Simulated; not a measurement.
Geometry optimisation, RKS PBE/def2-SVP.

Input file:

```yaml
crystal:
  periodic: [false, false, false]
  atoms:
    - { symbol: Ta, position_ang: [-0.237816, -0.27657, 0.038927] }
    - { symbol: Cl, position_ang: [2.104531, -0.933775, 0.303201] }
    - { symbol: Cl, position_ang: [-0.422016, -0.212175, 2.400016] }
    - { symbol: O, position_ang: [0.130025, 0.137614, -1.768989] }
    - { symbol: H, position_ang: [0.713688, 0.44827, -2.479345] }
    - { symbol: "N", position_ang: [-1.49214, 1.262077, 0.057201] }
    - { symbol: H, position_ang: [-1.90125, 1.673827, 0.901265] }
    - { symbol: H, position_ang: [-1.712436, 1.817848, -0.775735] }
    - { symbol: F, position_ang: [-1.272821, -1.814827, -0.230275] }
    - { symbol: Si, position_ang: [1.56504, 2.682655, 1.506233] }
    - { symbol: H, position_ang: [2.211189, 2.1959, 2.76712] }
    - { symbol: H, position_ang: [2.430745, 3.721704, 0.847727] }
    - { symbol: H, position_ang: [0.218494, 3.278561, 1.792419] }
    - { symbol: H, position_ang: [1.444768, 1.544789, 0.568336] }
basis:
  gaussian: { orbitals: def2-SVP }
hamiltonian:
  xc: pbe
relax:
  f_tol: 0.03
  max_steps: 50
```

Run as:

```bash
$ dft run input.yaml --threads 4 --pin off --max-ram 5120MiB --backend cpu --events-out ev --progress --plain --runs-dir out
```

Question: Where does it end, and by what steps?

Answer: The run ended unconverged. The force dipped under the threshold on the way, but the program's further checks kept it going. After 49 steps the energy has fallen by 0.273 eV; H5 moved furthest, 2.18 Å.

```
step  energy less start (eV)  largest force component (eV/Å)  accepted
   0                  0.0000                           0.595       yes
   2                 -0.0829                           0.153       yes
   4                 -0.1234                           0.354       yes
   6                 -0.1789                           0.481       yes
   8                 -0.2063                           0.326        no
  10                 -0.2309                           0.064       yes
  12                 -0.2351                           0.078       yes
  14                 -0.2396                           0.144       yes
  16                 -0.2424                           0.102       yes
  18                 -0.2448                           0.036       yes
  20                 -0.2455                           0.051       yes
  22                 -0.2463                           0.120       yes
  24                 -0.2471                           0.106       yes
  26                 -0.2483                           0.269       yes
  28                 -0.2493                           0.033       yes
  30                 -0.2449                           0.751        no
  32                 -0.2525                           0.099       yes
  34                 -0.2552                           0.133       yes
  36                 -0.2599                           0.103       yes
  38                 -0.2625                           0.114       yes
  40                 -0.2655                           0.095       yes
  42                 -0.2670                           0.051       yes
  44                 -0.2691                           0.140       yes
  46                 -0.2717                           0.083       yes
  48                 -0.2727                           0.044       yes
  49                 -0.2729                           0.031       yes
```

```xyz
14
Properties=species:S:1:pos:R:3
Ta -0.367 -0.563 -0.255
Cl 1.933 -0.881 -0.556
Cl -0.052 -0.146 2.061
O -0.727 -0.804 -2.091
H -0.852 -0.963 -3.038
N -1.001 1.295 -0.393
H -1.028 1.948 0.398
H -1.345 1.717 -1.260
F -1.595 -1.929 0.217
Si 1.767 3.159 2.172
H 1.755 2.572 3.554
H 2.478 4.487 2.196
H 0.352 3.395 1.712
H 2.461 2.239 1.212
```

Time of the run: 2.9 min on 4 threads of Arm Neoverse V1, with other jobs on the host, peak memory 0.26 GiB.
